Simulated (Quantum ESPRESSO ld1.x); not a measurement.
These are the eigenvalues of the occupied orbitals of an atom or ion with whole-number occupations (eV). Calculated with ld1.x of Quantum ESPRESSO 7.5: scalar-relativistic Kohn-Sham, LDA (Slater exchange, VWN5 correlation), spin-polarised, spherical densities, point nucleus.

orbital  eigenvalue
1s up       -148471
1s down     -148470
2s up      -30313.6
2s down    -30312.6
2p up      -24563.1
2p down    -24562.2
3s up      -9227.71
3s down    -9219.05
3p up      -7662.98
3p down    -7653.56
3d up      -6520.05
3d down    -6512.40
4s up      -3704.57
4s down    -3692.19
4p up      -3174.27
4p down    -3162.74
4d up      -2730.03
4d down    -2718.53
4f up      -2308.55
4f down    -2295.32
5s up      -1942.26

Which element is it, and in what charge state? The configuration may be excited. Open shells, if any, are filled with parallel spins first.

Answer. Z = 101, mendelevium, charge +45: Md45+ in [Kr] 4d10 4f9 5s1. The list shows which subshells hold electrons but not how many an open one holds; the 1s level, -5456.2 hartree, gives Z - s = 104.5 by -(Z - s)^2/2, which with screening and relativity narrows Z to a few neighbours, and the depths of the outer levels then fix element, charge and occupations together.

The run behind this took 0.98 s (wall time) on one thread of Intel Xeon at 2.6 GHz. The host was shared with other jobs.
